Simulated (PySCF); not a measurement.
PySCF job for C2H7BO3, SMILES B(O)(OC)OC, HF/def2-TZVP. The structure is a stationary point at PBE0-D3(BJ)/def2-SVP. The values are those of a single conformer.

```python
import numpy as np
from pyscf import gto, scf, dft, lo
from pyscf.data import radii
from pyscf.prop.polarizability import rks as pol

mol = gto.M(
    atom='''
    B    -0.13627303    0.14613414    0.37756857
    O    -0.06787652    0.11832378    1.73936882
    H    -0.69451745    0.73878363    2.12429374
    O     0.66700486   -0.65629110   -0.37045666
    C     1.56702792   -1.53853986    0.24595815
    H     1.04397535   -2.29390338    0.85582518
    H     2.13653700   -2.05544457   -0.53984279
    H     2.27464786   -1.00671135    0.90321854
    O    -1.02256254    0.98385650   -0.23058769
    C    -1.11123099    1.05193052   -1.62923786
    H    -1.01737955    0.05791683   -2.09443962
    H    -2.08762178    1.48243023   -1.89582015
    H    -0.32158412    1.69880040   -2.04799527
    ''',
    basis='def2-TZVP',
    charge=0,
    spin=0,
    max_memory=1600,
    verbose=4,
)
mf = scf.RHF(mol).density_fit(auxbasis='def2-universal-jkfit')
mf.conv_tol = 1e-10
mf.max_cycle = 100
mf.kernel()
mf.analyze()

# [left out here: the lines that compute and print the populations, bond orders and multipoles]
```

Log of the run:

```
PySCF version 2.14.0

[INPUT] verbose = 4
[INPUT] num. atoms = 13
[INPUT] num. electrons = 48
[INPUT] charge = 0
[INPUT] spin (= nelec alpha-beta = 2S) = 0
[INPUT] symmetry False subgroup None
[INPUT] Mole.unit = angstrom
[INPUT] Symbol           X                Y                Z      unit          X                Y                Z       unit  Magmom
[INPUT]  1 B     -0.136273030000   0.146134140000   0.377568570000 AA   -0.257518704865   0.276153502049   0.713501190544 Bohr   0.0
[INPUT]  2 O     -0.067876520000   0.118323780000   1.739368820000 AA   -0.128268033089   0.223599538223   3.286930699408 Bohr   0.0
[INPUT]  3 H     -0.694517450000   0.738783630000   2.124293740000 AA   -1.312447769231   1.396098726012   4.014333376728 Bohr   0.0
[INPUT]  4 O      0.667004860000  -0.656291100000  -0.370456660000 AA    1.260456509154  -1.240210436990  -0.700061628421 Bohr   0.0
[INPUT]  5 C      1.567027920000  -1.538539860000   0.245958150000 AA    2.961253598347  -2.907418967127   0.464793541605 Bohr   0.0
[INPUT]  6 H      1.043975350000  -2.293903380000   0.855825180000 AA    1.972827492297  -4.334849144414   1.617275200707 Bohr   0.0
[INPUT]  7 H      2.136537000000  -2.055444570000  -0.539842790000 AA    4.037469785000  -3.884227301524  -1.020155023421 Bohr   0.0
[INPUT]  8 H      2.274647860000  -1.006711350000   0.903218540000 AA    4.298461485228  -1.902408737991   1.706835671230 Bohr   0.0
[INPUT]  9 O     -1.022562540000   0.983856500000  -0.230587690000 AA   -1.932363145840   1.859219330873  -0.435747581796 Bohr   0.0
[INPUT] 10 C     -1.111230990000   1.051930520000  -1.629237860000 AA   -2.099922232229   1.987860584871  -3.078813347172 Bohr   0.0
[INPUT] 11 H     -1.017379550000   0.057916830000  -2.094439620000 AA   -1.922568714233   0.109446946703  -3.957917266238 Bohr   0.0
[INPUT] 12 H     -2.087621780000   1.482430230000  -1.895820150000 AA   -3.945033415877   2.801387133476  -3.582580864932 Bohr   0.0
[INPUT] 13 H     -0.321584120000   1.698800400000  -2.047995270000 AA   -0.607705912809   3.210267496302  -3.870150164705 Bohr   0.0

nuclear repulsion = 243.793340659345
number of shells = 94
number of NR pGTOs = 332
number of NR cGTOs = 228
basis = def2-TZVP
ecp = {}


[settings echo left out]
init E= -330.317378195195
  HOMO = -0.364321084021652  LUMO = 0.0584002151174126  gap/eV = 11.50283
cycle= 1 E= -329.245217830017  delta_E= 1.07  |g|= 0.77  |ddm|= 2.44
  HOMO = -0.413942063195599  LUMO = 0.122439660088613  gap/eV = 14.59569
cycle= 2 E= -329.34498120533  delta_E= -0.0998  |g|= 0.398  |ddm|= 0.603
  HOMO = -0.453047560203509  LUMO = 0.122059327808898  gap/eV = 15.64946
cycle= 3 E= -329.37060170186  delta_E= -0.0256  |g|= 0.0642  |ddm|= 0.206
  HOMO = -0.444139332693094  LUMO = 0.124492257975078  gap/eV = 15.47325
cycle= 4 E= -329.371699298376  delta_E= -0.0011  |g|= 0.0117  |ddm|= 0.0696
  HOMO = -0.447219017256799  LUMO = 0.123945552763093  gap/eV = 15.54218
cycle= 5 E= -329.37174339147  delta_E= -4.41e-05  |g|= 0.00312  |ddm|= 0.0179
  HOMO = -0.446632206977693  LUMO = 0.124028769403122  gap/eV = 15.52848
cycle= 6 E= -329.371746543171  delta_E= -3.15e-06  |g|= 0.00106  |ddm|= 0.00408
  HOMO = -0.446728000123013  LUMO = 0.124046907331003  gap/eV = 15.53158
cycle= 7 E= -329.371746870234  delta_E= -3.27e-07  |g|= 0.000326  |ddm|= 0.00136
  HOMO = -0.446747635415178  LUMO = 0.124038550110708  gap/eV = 15.53188
cycle= 8 E= -329.371746903037  delta_E= -3.28e-08  |g|= 8.97e-05  |ddm|= 0.000439
  HOMO = -0.446751594039206  LUMO = 0.124037300703272  gap/eV = 15.53196
cycle= 9 E= -329.371746906204  delta_E= -3.17e-09  |g|= 2.05e-05  |ddm|= 0.000128
  HOMO = -0.446748873253586  LUMO = 0.124037992926574  gap/eV = 15.53190
cycle= 10 E= -329.371746906372  delta_E= -1.68e-10  |g|= 5.35e-06  |ddm|= 2.58e-05
  HOMO = -0.446749289600078  LUMO = 0.124037782721068  gap/eV = 15.53191
cycle= 11 E= -329.371746906384  delta_E= -1.22e-11  |g|= 1.12e-06  |ddm|= 7.93e-06
  HOMO = -0.446749209096964  LUMO = 0.124037793237083  gap/eV = 15.53191
Extra cycle  E= -329.371746906383  delta_E= 5.68e-13  |g|= 4.57e-07  |ddm|= 2.5e-06
converged SCF energy = -329.371746906383
**** SCF Summaries ****
Total Energy =                        -329.371746906383464
Nuclear Repulsion Energy =             243.793340659345318
One-electron Energy =                 -935.387083845350503
Two-electron Energy =                  362.221996279621749
Two-electron Coulomb Energy =          403.916514774159737
DFT Exchange-Correlation Energy =      -41.694518494537988
HOMO-LUMO gap [eV] =                    15.531905455710390
**** MO energy ****
MO #1   energy= -20.5610192696273  occ= 2
MO #2   energy= -20.5556431890401  occ= 2
MO #3   energy= -20.5551050307584  occ= 2
MO #4   energy= -11.2743353576158  occ= 2
MO #5   energy= -11.2734261773713  occ= 2
MO #6   energy= -7.65207022362277  occ= 2
MO #7   energy= -1.40467828316999  occ= 2
MO #8   energy= -1.35715227573921  occ= 2
MO #9   energy= -1.34801742001445  occ= 2
[...]
pop of  2 H 2s            0.00840
pop of  2 H 3s            0.00567
pop of  2 H 2px           0.00126
pop of  2 H 2py           0.00127
pop of  2 H 2pz           0.00097
pop of  3 O 1s            1.99999
pop of  3 O 2s            1.54060
pop of  3 O 3s            0.00331
pop of  3 O 4s            0.00111
pop of  3 O 5s            0.00003
pop of  3 O 2px           1.57807
pop of  3 O 2py           1.58461
pop of  3 O 2pz           1.75992
pop of  3 O 3px           0.00388
pop of  3 O 3py           0.00398
pop of  3 O 3pz           0.00403
pop of  3 O 4px           0.00129
pop of  3 O 4py           0.00130
pop of  3 O 4pz           0.00183
pop of  3 O 3dxy          0.00212
pop of  3 O 3dyz          0.00314
pop of  3 O 3dz^2         0.00151
pop of  3 O 3dxz          0.00316
pop of  3 O 3dx2-y2       0.00018
pop of  3 O 4dxy          0.00023
pop of  3 O 4dyz          0.00015
pop of  3 O 4dz^2         0.00012
pop of  3 O 4dxz          0.00014
pop of  3 O 4dx2-y2       0.00011
pop of  3 O 4f-3          0.00026
pop of  3 O 4f-2          0.00052
pop of  3 O 4f-1          0.00003
pop of  3 O 4f+0          0.00013
pop of  3 O 4f+1          0.00003
pop of  3 O 4f+2          0.00001
pop of  3 O 4f+3          0.00026
pop of  4 C 1s            1.99999
pop of  4 C 2s            1.00185
pop of  4 C 3s            0.00347
pop of  4 C 4s            0.00141
pop of  4 C 5s            0.00009
pop of  4 C 2px           0.96404
pop of  4 C 2py           0.96968
pop of  4 C 2pz           1.04802
pop of  4 C 3px           0.00441
pop of  4 C 3py           0.00439
pop of  4 C 3pz           0.00500
pop of  4 C 4px           0.00054
pop of  4 C 4py           0.00055
pop of  4 C 4pz           0.00060
pop of  4 C 3dxy          0.00426
pop of  4 C 3dyz          0.00342
pop of  4 C 3dz^2         0.00107
pop of  4 C 3dxz          0.00354
pop of  4 C 3dx2-y2       0.00221
pop of  4 C 4dxy          0.00018
pop of  4 C 4dyz          0.00037
pop of  4 C 4dz^2         0.00008
pop of  4 C 4dxz          0.00039
pop of  4 C 4dx2-y2       0.00003
pop of  4 C 4f-3          0.00014
pop of  4 C 4f-2          0.00195
pop of  4 C 4f-1          0.00008
pop of  4 C 4f+0          0.00008
pop of  4 C 4f+1          0.00015
pop of  4 C 4f+2          0.00007
pop of  4 C 4f+3          0.00014
pop of  5 H 1s            0.90151
pop of  5 H 2s            0.00519
pop of  5 H 3s            0.00207
pop of  5 H 2px           0.00047
pop of  5 H 2py           0.00076
pop of  5 H 2pz           0.00056
pop of  6 H 1s            0.89010
pop of  6 H 2s            0.00566
pop of  6 H 3s            0.00206
pop of  6 H 2px           0.00044
pop of  6 H 2py           0.00037
pop of  6 H 2pz           0.00083
pop of  7 H 1s            0.90025
pop of  7 H 2s            0.00521
pop of  7 H 3s            0.00209
pop of  7 H 2px           0.00067
pop of  7 H 2py           0.00048
pop of  7 H 2pz           0.00064
pop of  8 O 1s            1.99999
pop of  8 O 2s            1.54090
pop of  8 O 3s            0.00337
pop of  8 O 4s            0.00114
pop of  8 O 5s            0.00003
pop of  8 O 2px           1.75903
pop of  8 O 2py           1.77047
pop of  8 O 2pz           1.39770
pop of  8 O 3px           0.00411
pop of  8 O 3py           0.00440
pop of  8 O 3pz           0.00402
pop of  8 O 4px           0.00173
pop of  8 O 4py           0.00170
pop of  8 O 4pz           0.00094
pop of  8 O 3dxy          0.00328
pop of  8 O 3dyz          0.00079
pop of  8 O 3dz^2         0.00331
pop of  8 O 3dxz          0.00085
pop of  8 O 3dx2-y2       0.00174
pop of  8 O 4dxy          0.00030
pop of  8 O 4dyz          0.00009
pop of  8 O 4dz^2         0.00013
pop of  8 O 4dxz          0.00010
pop of  8 O 4dx2-y2       0.00013
pop of  8 O 4f-3          0.00012
pop of  8 O 4f-2          0.00025
pop of  8 O 4f-1          0.00011
pop of  8 O 4f+0          0.00047
pop of  8 O 4f+1          0.00011
pop of  8 O 4f+2          0.00008
pop of  8 O 4f+3          0.00011
pop of  9 C 1s            1.99999
pop of  9 C 2s            1.00198
pop of  9 C 3s            0.00344
pop of  9 C 4s            0.00142
pop of  9 C 5s            0.00009
pop of  9 C 2px           1.11146
pop of  9 C 2py           1.11629
pop of  9 C 2pz           0.75471
pop of  9 C 3px           0.00367
pop of  9 C 3py           0.00361
pop of  9 C 3pz           0.00642
pop of  9 C 4px           0.00054
pop of  9 C 4py           0.00058
pop of  9 C 4pz           0.00057
pop of  9 C 3dxy          0.00206
pop of  9 C 3dyz          0.00329
pop of  9 C 3dz^2         0.00437
pop of  9 C 3dxz          0.00278
pop of  9 C 3dx2-y2       0.00205
pop of  9 C 4dxy          0.00028
pop of  9 C 4dyz          0.00020
pop of  9 C 4dz^2         0.00023
pop of  9 C 4dxz          0.00015
pop of  9 C 4dx2-y2       0.00020
pop of  9 C 4f-3          0.00091
pop of  9 C 4f-2          0.00009
pop of  9 C 4f-1          0.00013
pop of  9 C 4f+0          0.00120
pop of  9 C 4f+1          0.00012
pop of  9 C 4f+2          0.00005
pop of  9 C 4f+3          0.00014
pop of  10 H 1s           0.89586
pop of  10 H 2s           0.00530
pop of  10 H 3s           0.00215
pop of  10 H 2px          0.00009
pop of  10 H 2py          0.00136
pop of  10 H 2pz          0.00039
pop of  11 H 1s           0.89137
pop of  11 H 2s           0.00560
pop of  11 H 3s           0.00205
pop of  11 H 2px          0.00119
pop of  11 H 2py          0.00028
pop of  11 H 2pz          0.00017
pop of  12 H 1s           0.90361
pop of  12 H 2s           0.00518
pop of  12 H 3s           0.00203
pop of  12 H 2px          0.00086
pop of  12 H 2py          0.00057
pop of  12 H 2pz          0.00032
 [note: PySCF takes these on meta-Lowdin orbitals]
 ** Mulliken atomic charges  **
charge of    0B =      0.72411
charge of    1O =     -0.60697
charge of    2H =      0.36334
charge of    3O =     -0.49605
charge of    4C =     -0.02220
charge of    5H =      0.08944
charge of    6H =      0.10055
charge of    7H =      0.09065
charge of    8O =     -0.50148
charge of    9C =     -0.02301
charge of   10H =      0.09484
charge of   11H =      0.09935
charge of   12H =      0.08743
Dipole moment(X, Y, Z, Debye): -0.07414,  0.04590, -0.28448
Mulliken charges [ 0.6279 -0.5642  0.3579 -0.4368 -0.0929  0.1023  0.1138  0.1057 -0.4403
 -0.0961  0.1125  0.112   0.0981] spin [0. 0. 0. 0. 0. 0. 0. 0. 0. 0. 0. 0. 0.]
lowdin charges [-1.007   0.1445  0.2185  0.2825 -0.267   0.105   0.1029  0.1061  0.2721
 -0.2701  0.1083  0.1021  0.1021] spin [0. 0. 0. 0. 0. 0. 0. 0. 0. 0. 0. 0. 0.]
meta_lowdin charges [ 0.7241 -0.607   0.3633 -0.496  -0.0222  0.0894  0.1006  0.0906 -0.5015
 -0.023   0.0948  0.0993  0.0874] spin [0. 0. 0. 0. 0. 0. 0. 0. 0. 0. 0. 0. 0.]
IAO charges [ 0.7895 -0.6476  0.3833 -0.522  -0.1018  0.1161  0.1302  0.1173 -0.5267
 -0.1027  0.1209  0.1288  0.1146] spin [0. 0. 0. 0. 0. 0. 0. 0. 0. 0. 0. 0. 0.]
bond order B1-O2: Mayer 1.213, Wiberg (Lowdin) 1.920
bond order B1-H3: Mayer 0.021, Wiberg (Lowdin) 0.150
bond order O2-H3: Mayer 0.862, Wiberg (Lowdin) 0.941
bond order B1-O4: Mayer 1.159, Wiberg (Lowdin) 1.780
bond order B1-C5: Mayer 0.023, Wiberg (Lowdin) 0.254
bond order O4-C5: Mayer 0.880, Wiberg (Lowdin) 1.402
bond order C5-H6: Mayer 0.990, Wiberg (Lowdin) 0.935
bond order C5-H7: Mayer 0.988, Wiberg (Lowdin) 0.942
bond order C5-H8: Mayer 0.991, Wiberg (Lowdin) 0.934
bond order B1-O9: Mayer 1.166, Wiberg (Lowdin) 1.787
bond order B1-C10: Mayer 0.026, Wiberg (Lowdin) 0.252
bond order O9-C10: Mayer 0.873, Wiberg (Lowdin) 1.403
bond order C10-H11: Mayer 0.988, Wiberg (Lowdin) 0.929
bond order C10-H12: Mayer 0.989, Wiberg (Lowdin) 0.942
bond order C10-H13: Mayer 0.990, Wiberg (Lowdin) 0.940
dipole / D [-0.0741  0.0459 -0.2845] traceless quadrupole (Buckingham) / D A [[ 0.1628 -2.1434 -0.3865]
 [-2.1434  0.1801  0.5063]
 [-0.3865  0.5063 -0.3428]]
ESP charges [ 0.9693 -0.7711  0.4266 -0.3503 -0.3201  0.1426  0.1409  0.1408 -0.5273
 -0.1301  0.067   0.1243  0.0875]
Isotropic polarizability 44.9589873502
 [note: in bohr^3; the tensor has xx 44.12, yy 43.87, zz 46.88, xy -6.35, xz 1.66, yz -1.79]
```

The calculation finished and met its thresholds.

Cost: around 40 core-seconds (rough).
